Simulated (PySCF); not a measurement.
Geometry (Å), X unknown:
| atom | x | y | z |
| --- | --- | --- | --- |
| X1 | 0.02 | -0.02 | 0.00 |
| C2 | 0.01 | -0.03 | 2.11 |
| H3 | -0.46 | 0.89 | 2.51 |
| H4 | 1.03 | -0.10 | 2.52 |
| H5 | -0.57 | -0.89 | 2.49 |
| C6 | 0.03 | 0.02 | -2.12 |
| H7 | -1.00 | 0.00 | -2.51 |
| H8 | 0.56 | -0.86 | -2.53 |
| H9 | 0.52 | 0.92 | -2.50 |

Total charge 0, multiplicity 1, PBE0-D3(BJ)/def2-SVP geometry.

GIAO shieldings of the other atoms, PBE, dyall-v2z on X and pcJ-1 elsewhere, two-component X2C with screened spin–orbit coupling, gas phase (PySCF).

```tsv
atoms	spin-free (ppm)	with spin–orbit (ppm)
C2/C6	188.7	181.9
H3/H4/H5/H7/H8/H9	31.52	31.43
```

The difference holds spin–orbit coupling.

**Question.** What is X, and roughly what is its own shielding with spin–orbit coupling?

**Answer.** X is cadmium (Cd); σ = 3755 ppm at X1. The compound is `[CH3][Cd][CH3]`, C₂H₆Cd.

Timing: of two timed runs behind this (PBE/pcJ-1 Cd:dyall-v2z NMR shielding; inputs of 9 atoms), the shorter took 15 s of wall time and the longer 37 s, on one thread of Intel Xeon Platinum 8488C. The hosts were shared, so the times are rough.
